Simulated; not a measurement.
Gas-phase electronic energies from the program, PBE0-D4/def2-TZVP geometries. CCSD(T)/CBS adds triple-zeta CCSD(T) − MP2 to the extrapolated MP2 energy (def2 sets, frozen cores). DFT in def2-TZVPP. Elements past krypton have def2 core potentials. For Se, Te outer-core shells are correlated without core-valence functions, which leaves a few kJ/mol of doubt a bond. Scalar relativity is left out up to krypton. One conformer a species, not always the lowest.

Reaction (substitution at a C–Se bond): `CC[Se]C` + `OB(O)[TeH]` → `C[Te]B(O)O` + `CC[SeH]`

| level | ΔE (kcal/mol) |
| --- | --- |
| PBE0-D4 | -2.7 |
| ωB97M-V | -2.9 |
| PBE | -2.7 |
| r2SCAN0 | -2.6 |
| SCS-MP2/def2-TZVPP | -3.1 |
| SCS-MP2/def2-QZVPP | -3.5 |
| HF/CBS(def2) | -2.7 |
| CCSD/CBS(def2) | -3.7 |

(1) What does CCSD(T)/CBS give? (An estimate is asked.)

(2) What do rigid-rotor, harmonic-oscillator terms from PBE0-D4/def2-TZVP frequencies (298.15 K, 1 bar) make of the CCSD(T)/CBS value? (Best estimate.)

Largest T1 diagnostic among the species: 0.012.

## Answers

(1) The calculation gave: -3.9 kcal/mol. The listed levels differ from it by 1.2, 1.0, 1.2, 1.3, 0.8, 0.4, 1.2, 0.2 kcal/mol.

(2) The calculation gave: ΔZPE = +0.3 kcal/mol, ΔH = -3.5 kcal/mol, ΔS = 0 J/(mol·K), ΔG = -3.6 kcal/mol. Modes under 50 cm⁻¹ make the entropy rough.

Leaving LDA and LC-ωPBE aside and taking each functional with its dispersion term where it has one, the values, not all of them listed here, spread over 0.7 kcal/mol, from BLYP-D4 to revPBE-D4.

CCSD(T)/CBS has its own doubt, a few kJ/mol and more with outer-core shells, so smaller differences from it don't rank the levels.

Wall-clock times of runs on species here (7 to 12 atoms): BLYP-D4/def2-TZVPP single point (4 runs), 1.8 to 2.7 s each; PBE-D4/def2-TZVPP single point (4 runs), 2.2 to 3.4 s each; PBE0-D4/def2-TZVPP single point (4 runs), 2.5 to 3.8 s each; wB97M-V/def2-TZVPP single point (4 runs), 10 to 16 s each; PBE0-D4/def2-TZVP relaxation (4 runs), 20 s to 1.9 min each; CCSD(T)/def2-TZVPP single point (4 runs), 1.8 to 4.8 min each. They ran on 2 to 4 threads of Arm Neoverse V1 (where recorded). Some hosts were shared, and the program was a development build.
